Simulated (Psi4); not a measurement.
# MP2, SCS-MP2 and SOS-MP2 from spin components

System: C$_{2}$H$_{6}$BClO (SMILES CCOBCl), singlet, at a GFN2-xTB geometry. Level: Psi4 with MP2/def2-SV(P). Sums are taken with unrounded values, so a last digit can differ.

Psi4 was given this input:
```
memory 2 GB

molecule {
0 1
  B    -0.22251661   -0.36647859    0.76327469
  H    -1.05997573   -1.17722340    0.94851165
  Cl    1.05693211   -0.20452781    1.89660343
  O    -0.19672902    0.45794261   -0.27215753
  C    -1.12985664    0.46739771   -1.33420050
  C    -0.49699264   -0.10729726   -2.59491132
  H    -2.02160877   -0.10833145   -1.05769637
  H    -1.41337029    1.51287800   -1.49336099
  H    -0.22577694   -1.14824635   -2.43581608
  H    -1.19997488   -0.04486138   -3.42057867
  H     0.40037177    0.45100663   -2.84776005
}

set basis def2-sv(p)
set freeze_core true

energy('mp2')
print_variables()
```

It gave an SCF energy of -638.069537 Eh, a same-spin correlation energy of -0.162696 Eh and an opposite-spin one of -0.478696 Eh.

Problem. Work out the MP2, SCS-MP2 (6/5 and 1/3) and SOS-MP2 (1.3 and 0) correlation and total energies.

Solution. MP2: -0.478696 + (-0.162696) = -0.641392 Eh, total -638.710929 Eh, as the program printed. SCS-MP2: 1.2 × (-0.478696) + (-0.162696)/3 = -0.628667 Eh, total -638.698204 Eh. SOS-MP2: 1.3 × (-0.478696) = -0.622304 Eh, total -638.691842 Eh. Opposite spins carry 75 % of the MP2 correlation; same-spin pairs are already kept apart by exchange.
